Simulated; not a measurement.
Reactions of ClFH$_{6}$N$_{2}$SSi$_{2}$, SMILES `N[SiH](F)S[SiH](N)Cl`.

Calculated with an electronic-structure code (gas phase, PBE0-D4/def2-TZVP geometries, no zero-point term in ΔE). CCSD(T)/CBS adds triple-zeta CCSD(T) − MP2 to the extrapolated MP2 energy (def2 sets, frozen cores). This one scheme is used for every species. Functionals use def2-TZVPP. Elements past krypton have def2 core potentials. For In outer-core shells are correlated without core-valence functions, which leaves a few kJ/mol of doubt a bond. One conformer a species, not always the lowest.

| reaction | MP2/CBS(def2) (kcal/mol) | ωB97X-V (kcal/mol) | CCSD(T)/CBS(def2) (kcal/mol) |
| --- | --- | --- | --- |
| `N[Si@H](F)S[Si@@H](N)Cl` + NH₃ → `N[SiH](N)Cl` + `N[SiH](F)S` | 0.5 | -1.0 | -0.6 |
| `N[Si@H](F)S[Si@@H](N)Cl` + `CO[SiH2]N` → `N[SiH2]O[SiH](N)Cl` + `CS[SiH](N)F` | -25.6 | -24.3 | -25.5 |
| `N[Si@H](F)S[Si@@H](N)Cl` + `N=CO` → `N[SiH](F)/N=C/O` + `N[SiH](S)Cl` | 0.6 | -0.1 | 0.1 |
| `N[Si@H](F)S[Si@@H](N)Cl` + `N[SiH2]S` → `N[SiH](F)S` + `N[SiH2]S[SiH](N)Cl` | -3.2 | -3.0 | -3.0 |
| `N[Si@H](F)S[Si@@H](N)Cl` + `CN[SiH](N)F` → `N[Si@H](F)N[Si@H](N)F` + `CS[SiH](N)Cl` | -9.8 | -8.9 | -9.8 |
| `N[Si@H](F)S[Si@@H](N)Cl` + `C[Si](N)(Cl)Cl` → `N[SiH](F)[Si](N)(Cl)Cl` + `CS[SiH](N)Cl` | 36.9 | 33.5 | 34.6 |
| `N[Si@H](F)S[Si@@H](N)Cl` + `[OH][InH][F]` → `N[Si@@H](F)S[Si@@H](N)F` + `[OH][InH][Cl]` | -26.2 | -26.5 | -26.8 |
| `N[Si@H](F)S[Si@@H](N)Cl` + `BF` → `N[SiH](Cl)BF` + `N[SiH](F)S` | 26.1 | 21.7 | 22.9 |
| `N[Si@H](F)S[Si@@H](N)Cl` + `CBO` → `CBO[SiH](N)F` + `N[SiH](S)Cl` | -8.6 | -9.4 | -9.9 |
| `N[Si@H](F)S[Si@@H](N)Cl` + `N[SiH](O)O` → `N[Si@H](F)O[Si@@H](N)O` + `N[SiH](S)Cl` | -15.5 | -16.7 | -16.9 |

Largest T1 diagnostic: 0.017, for `[OH][InH][F]`.

Wall-clock times of runs on species here (4 to 14 atoms): PBE0-D4/def2-TZVPP single point (26 runs), 0.3 to 19 s each on 2 to 4 threads, plus one NVIDIA H100 GPU for 8 of the runs; PBE0-D4/def2-TZVP vibrational analysis (15 runs), 2.1 s to 4.6 min each on 2 to 4 threads, plus one NVIDIA H100 GPU for one of the runs. They ran on various AMD EPYC, Arm Neoverse and Intel Xeon processors (where recorded). Some hosts and some GPUs were shared with other jobs. The program was a development build.
